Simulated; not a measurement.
**Molecular dynamics of CH$_{6}$ClNSi$_{2}$**

Input file:

```yaml
crystal:
  periodic: [false, false, false]
  atoms:
    - { symbol: C, position_ang: [-1.72382, 1.476829, 0.492634] }
    - { symbol: "N", position_ang: [-1.422548, 0.20962, 0.487816] }
    - { symbol: Si, position_ang: [-0.1777, -0.345575, -0.701533] }
    - { symbol: Si, position_ang: [1.609993, -1.212536, 0.387099] }
    - { symbol: Cl, position_ang: [0.434459, 1.237737, -1.988101] }
    - { symbol: H, position_ang: [-2.482191, 1.841524, 1.214219] }
    - { symbol: H, position_ang: [-1.293719, 2.258309, -0.174183] }
    - { symbol: H, position_ang: [-0.852201, -1.303637, -1.560326] }
    - { symbol: H, position_ang: [2.550284, -1.748102, -0.570564] }
    - { symbol: H, position_ang: [2.261394, -0.19405, 1.177488] }
    - { symbol: H, position_ang: [1.161347, -2.277119, 1.256052] }
basis:
  gaussian: { orbitals: STO-3G }
hamiltonian:
  xc: r2scan
  dispersion: d4
md:
  timestep: 0.5
  n_steps: 400
  ensemble: nvt_nose_hoover
  temperature: 200.0
  initial_velocities: maxwell_boltzmann
  seed: 24056
  nose_hoover: { tau: 100.0, chain_length: 5 }
scf:
  lower_state_search: "off"
```

Run as:

```bash
$ dft run input.yaml --threads 1 --pin off --max-ram 2048MiB --backend cpu --events-out ev --progress --plain --runs-dir out
```

It starts from a relaxed structure.

Output, in part (step lines, the closing report, with atoms numbered from 0):

```
md step     0: t =     0.00 fs  T =   200.0 K  F+E_penalty+E_count = -30549.92077659 eV  E_kin = 0.232668 eV  conserved = -30549.68810860 eV  (13 SCF iters)
md step     1: t =     0.50 fs  T =   193.5 K  F+E_penalty+E_count = -30549.91316264 eV  E_kin = 0.225143 eV  conserved = -30549.68802004 eV  (19 SCF iters)
md step     2: t =     1.00 fs  T =   176.0 K  F+E_penalty+E_count = -30549.89243463 eV  E_kin = 0.204772 eV  conserved = -30549.68766325 eV  (19 SCF iters)
md step     3: t =     1.50 fs  T =   152.3 K  F+E_penalty+E_count = -30549.86435824 eV  E_kin = 0.177221 eV  conserved = -30549.68713967 eV  (19 SCF iters)
md step     4: t =     2.00 fs  T =   129.4 K  F+E_penalty+E_count = -30549.83719940 eV  E_kin = 0.150568 eV  conserved = -30549.68663675 eV  (12 SCF iters)
md step     5: t =     2.50 fs  T =   113.9 K  F+E_penalty+E_count = -30549.81881800 eV  E_kin = 0.132478 eV  conserved = -30549.68635024 eV  (12 SCF iters)
md step     6: t =     3.00 fs  T =   109.4 K  F+E_penalty+E_count = -30549.81368917 eV  E_kin = 0.127324 eV  conserved = -30549.68638316 eV  (12 SCF iters)
md step     7: t =     3.50 fs  T =   115.8 K  F+E_penalty+E_count = -30549.82132948 eV  E_kin = 0.134663 eV  conserved = -30549.68669583 eV  (12 SCF iters)
[... lines left out ...]
md step   397: t =   198.50 fs  T =   169.7 K  F+E_penalty+E_count = -30549.74309041 eV  E_kin = 0.197380 eV  conserved = -30549.68637524 eV  (12 SCF iters)
md step   398: t =   199.00 fs  T =   189.1 K  F+E_penalty+E_count = -30549.76569434 eV  E_kin = 0.219939 eV  conserved = -30549.68682536 eV  (19 SCF iters)
md step   399: t =   199.50 fs  T =   205.2 K  F+E_penalty+E_count = -30549.78436654 eV  E_kin = 0.238743 eV  conserved = -30549.68713887 eV  (19 SCF iters)
md step   400: t =   200.00 fs  T =   213.8 K  F+E_penalty+E_count = -30549.79397833 eV  E_kin = 0.248698 eV  conserved = -30549.68726555 eV  (19 SCF iters)
Total energy: -30549.79398546 eV, -1122.6842215717 hartree
Atom 0 at    -1.725893     1.467191     0.481422 Å, force    -0.379143     0.982887    -0.071066 eV/Å
Atom 1 at    -1.390971     0.227180     0.444176 Å, force     0.391990    -1.221084     0.269574 eV/Å
Atom 2 at    -0.109575    -0.317664    -0.683456 Å, force    -0.066212    -0.222257    -0.636898 eV/Å
Atom 3 at     1.604451    -1.298415     0.446166 Å, force    -0.098234     0.132442     0.919808 eV/Å
Atom 4 at     0.374654     1.292375    -2.037467 Å, force     0.096737    -0.443901     0.344506 eV/Å
Atom 5 at    -2.511623     1.748681     1.220309 Å, force     0.151569     0.315140    -0.278085 eV/Å
Atom 6 at    -1.317731     2.269046    -0.191995 Å, force    -0.211318    -0.076206     0.376812 eV/Å
Atom 7 at    -0.734483    -1.347451    -1.507810 Å, force    -0.038083     0.253268    -0.027514 eV/Å
Atom 8 at     2.361052    -2.193731    -0.410348 Å, force    -0.101250     0.154968     0.045285 eV/Å
Atom 9 at     2.474271    -0.253890     0.987611 Å, force    -0.151418    -0.431812    -0.125849 eV/Å
Atom 10 at     1.018907    -2.081356     1.571667 Å, force     0.405362     0.556554    -0.816573 eV/Å
Dipole moment:     0.097003    -0.283959     0.302456 e Å
```

The steps, from the saved trajectory:

```
time (fs)  T (K)  potential energy less start (eV)  conserved less start (meV/atom)
      0.0    200                             0.000                             0.00
      6.5    133                             0.079                             0.07
     13.0    111                             0.105                             0.09
     19.5    136                             0.077                             0.05
     26.0    141                             0.072                             0.04
     32.5    107                             0.115                             0.10
     39.0     76                             0.153                             0.11
     45.5     86                             0.144                             0.07
     52.0    106                             0.124                             0.07
     58.5     60                             0.182                             0.15
     65.0     66                             0.179                             0.14
     71.5     82                             0.165                             0.10
     78.0     66                             0.189                             0.15
     84.5     85                             0.174                             0.18
     91.0    100                             0.164                             0.15
     97.5     89                             0.185                             0.12
    104.0    106                             0.172                             0.15
    110.5    107                             0.180                             0.18
    117.0    158                             0.130                             0.11
    123.5    144                             0.152                             0.10
    130.0     95                             0.216                             0.16
    136.5    164                             0.142                             0.14
    143.0    188                             0.120                             0.08
    149.5    122                             0.202                             0.12
    156.0    140                             0.185                             0.12
    162.5    152                             0.175                             0.12
    169.0    205                             0.117                             0.04
    175.5    168                             0.164                             0.08
    182.0    114                             0.231                             0.13
    188.5    201                             0.133                             0.05
    195.0    214                             0.122                             0.04
```

All steps were run. The conserved energy stayed within 0.24 meV per atom of its start (net change 0.077 meV per atom), so the integration is sound. The mean temperature of the second half is 29 % below the set value. A run of 0.2 ps of so small a system gives no equilibrium averages. Limits of this set-up: minimal basis.

The same pairs are bonded in the first frame and the last. Pairs count as bonded within 1.25 times the sum of covalent radii (0.12 Å more for H–H).

Last frame:

```xyz
11
Properties=species:S:1:pos:R:3
C -1.726 1.467 0.481
N -1.391 0.227 0.444
Si -0.110 -0.318 -0.683
Si 1.605 -1.298 0.446
Cl 0.375 1.292 -2.038
H -2.512 1.749 1.220
H -1.318 2.269 -0.192
H -0.735 -1.347 -1.508
H 2.361 -2.194 -0.410
H 2.474 -0.254 0.988
H 1.019 -2.081 1.572
```

Time of the run: 18 min on 1 thread of Intel(R) Xeon(R) Processor @ 2.70GHz, on a shared host, peak memory 0.11 GiB.
